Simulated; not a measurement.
Fm I, configuration [Rn] 5f12 7s2 (the NIST ground configuration).

Method: scalar-relativistic Kohn-Sham, PBE, spin-polarised, spherical densities, point nucleus; open shells are filled with parallel spins first (spin-orbit coupling, left out, can overturn this in heavy ions); computed with a radial shooting solver on a logarithmic mesh with Libxc functionals.

Energy parts (eV):
| part | energy |
|---|---|
| total | -945151.37 |
| kinetic | 1161657.12 |
| electron-nucleus | -2439240.85 |
| Hartree | 347424.80 |
| exchange-correlation | -14992.43 |

Orbitals (lengths in bohr, moments of r in powers of bohr; <r^-3> diverges for s and p1/2):
orbital  occ.  eigenvalue (eV)  <r^-3>   <1/r>
1s up       1        -142993.9       -   145.0
1s down     1        -142993.9       -   145.0
2s up       1        -27628.72       -   34.17
2s down     1        -27628.71       -   34.17
2p up       3        -22143.59   68440   26.91
2p down     3        -22143.58   68440   26.91
3s up       1        -7154.695       -   12.46
3s down     1        -7154.415       -   12.46
3p up       3        -5662.973   17170   10.45
3p down     3        -5662.672   17170   10.45
3d up       5        -4546.014    1750   9.592
3d down     5        -4545.776    1750   9.593
4s up       1        -1907.086       -   5.454
4s down     1        -1906.907       -   5.454
4p up       3        -1422.343    4716   4.666
4p down     3        -1422.198    4716   4.666
4d up       5        -996.7785   445.4   4.208
4d down     5        -996.6143   445.3   4.208
4f up       7        -566.4294   102.7   3.869
4f down     7        -566.1629   102.7   3.869
5s up       1        -437.6205       -   2.521
5s down     1        -436.7923       -   2.524
5p up       3        -282.5857    1216   2.134
5p down     3        -281.5280    1219   2.137
5d up       5        -137.0578   96.34   1.792
5d down     5        -135.8399   96.57   1.794
5f up       7          -5.5072   11.36   1.212
5f down     5          -4.3694   11.22   1.202
6s up       1         -60.5617       -   1.064
6s down     1         -59.5176       -   1.061
6p up       3         -25.2371   176.6  0.8054
6p down     3         -24.5286   173.3  0.7995
7s up       1          -4.0876       -  0.3256
7s down     1          -4.0046       -  0.3222

The highest occupied level is 7s down at -4.005 eV. The density falls to 0.001 e/bohr^3 at r = 5.01 bohr. Spin moment in Bohr magnetons: 2. For comparison, the ionisation energy in NIST's Atomic Spectra Database is 6.5 eV (semi-empirical). In exact Kohn-Sham theory the highest level is minus the ionisation energy, but local and semilocal functionals leave it too shallow, through self-interaction and a potential that decays too fast; potentials with the right tail come closer. Summed over all electrons, <r^2> = 87.74 bohr^2, which gives a Langevin (diamagnetic) susceptibility term of -69.5 x 10^-6 cm^3/mol.

The calculation behind this took 0.55 s on one thread (processor not recorded).
